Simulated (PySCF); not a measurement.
[Er(COT)2]− at several levels of theory

Computed with PySCF 2.14.0 (density fitting, no spin-orbit coupling) at the geometry relaxed with r2SCAN:

```xyz
33
[Er(COT)2]− (singlet in the valence; each metal's 4f electrons, 11 of them, lie in its core potential, out of spins and levels)
Er    0.0000    0.0000    0.0000
C     1.7888    0.4802    1.9103
C     0.9253    1.6045    1.9103
C    -0.4802    1.7888    1.9103
C    -1.6045    0.9253    1.9103
C    -1.7888   -0.4802    1.9103
C    -0.9253   -1.6045    1.9103
C     0.4802   -1.7888    1.9103
C     1.6045   -0.9253    1.9103
H     2.8417    0.7629    1.7977
H     1.4700    2.5488    1.7977
H    -0.7629    2.8417    1.7977
H    -2.5488    1.4700    1.7977
H    -2.8417   -0.7629    1.7977
H    -1.4700   -2.5488    1.7977
H     0.7629   -2.8417    1.7977
H     2.5488   -1.4700    1.7977
C     1.7888   -0.4802   -1.9103
C     0.9253   -1.6045   -1.9103
C    -0.4802   -1.7888   -1.9103
C    -1.6045   -0.9253   -1.9103
C    -1.7888    0.4802   -1.9103
C    -0.9253    1.6045   -1.9103
C     0.4802    1.7888   -1.9103
C     1.6045    0.9253   -1.9103
H     2.8417   -0.7629   -1.7977
H     1.4700   -2.5488   -1.7977
H    -0.7629   -2.8417   -1.7977
H    -2.5488   -1.4700   -1.7977
H    -2.8417    0.7629   -1.7977
H    -1.4700    2.5488   -1.7977
H     0.7629    2.8417   -1.7977
H     2.5488    1.4700   -1.7977
```

```tsv
level	basis	state	HOMO (eV)	gap (eV)	charge on Er1 (e)	population of f-type functions on Er1 (polarisation alone where 4f lies in the core)	dipole about the centre of mass (D)	largest force component (eV/Å)
r2SCAN	Er lcecp-1-SVP with ECP57, C def2-SVP, H def2-SVP	singlet	-0.25	2.84	0.54	0.05	0.00	0.00
revPBE	the same	singlet	-0.03	2.56	0.32	0.05	0.00	0.24
TPSSh	the same	singlet	-0.37	3.25	0.47	0.05	0.00	0.08
HF	the same	singlet	-2.14	8.20	1.26	0.05	0.00	0.45
```

In the lcecp rows the 4f levels are missing from HOMO and gap, and the state counts the valence alone.

Charges are Mulliken's, which hang on the basis. The relaxation used the grid (50, 194), these runs (75, 302) or, all-electron (x2c bases, spin-free X2C Hamiltonian), (99, 590).

(1) What does wB97X with Er lcecp-1-SVP with ECP57, C def2-SVP, H def2-SVP give here?

No frequency check is given that shows the relaxed geometry to be a minimum. An lcecp potential fixes the number of 4f electrons, so in runs with it no electron can move into or out of that shell.

## Answers

(1) state singlet, HOMO (eV) -2.67, gap (eV) 7.98, charge on Er1 (e) 0.42, population of f-type functions on Er1 (polarisation alone where 4f lies in the core) 0.06, dipole about the centre of mass (D) 0.00, largest force component (eV/Å) 0.13. Time: 72 s on 8 threads of Arm Neoverse V1 (shared host), from an already converged density.
